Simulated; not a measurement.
Effect of the nuclear size on neutral berkelium, [Rn] 5f9 7s2. All-electron calculation, Dirac Kohn-Sham, PBE, spin-unpolarised, spherical densities, finite nucleus; open shells fill j = l - 1/2 first; Fermi nuclear charge, rms radius 5.82 fm. Program: a radial shooting solver on a logarithmic mesh with Libxc functionals. The rms radius is varied about that value; shifts are against it.

| rms radius (fm) | total energy shift (eV) | density at nucleus (e/bohr^3) | 1s1/2 shift (meV) | 2s1/2 shift (meV) | 6s1/2 shift (meV) | 6p1/2 shift (meV) | 7s1/2 shift (meV) | 5f7/2 shift (meV) | 7p1/2 (empty) shift (meV) |
|---|---|---|---|---|---|---|---|---|---|
| 4.8616 | -180 | 1.061e+07 | -68700 | -12200 | -39.3 | 0.475 | -1.75 | 5.70 | 1.25 |
| 5.5943 | -42.9 | 9.691e+06 | -16300 | -2910 | -9.33 | 0.110 | -0.416 | 1.35 | 0.295 |
| 5.8153 | 0 | 9.453e+06 | 0.000 | 0.000 | 0.000 | 0.000 | 0.000 | 0.000 | 0.000 |
| 6.2631 | 88.6 | 9.012e+06 | 33800 | 6010 | 19.3 | -0.224 | 0.859 | -2.80 | -0.611 |
| 7.054 | 251 | 8.347e+06 | 95500 | 17000 | 54.5 | -0.617 | 2.43 | -7.92 | -1.73 |

Slopes of the eigenvalues against <r^2> in GHz/fm^2, as finite differences over the two radii next to the reference (eigenvalue slopes, not the field-shift constants of lines): 1s1/2 1530000, 2s1/2 272000, 6s1/2 873, 6p1/2 -10.2, 7s1/2 38.9, 5f7/2 -127, 7p1/2 (empty) -27.6.

Timing: 5 timed runs behind this took 0.17 s of wall time each, on one thread (processor not recorded).
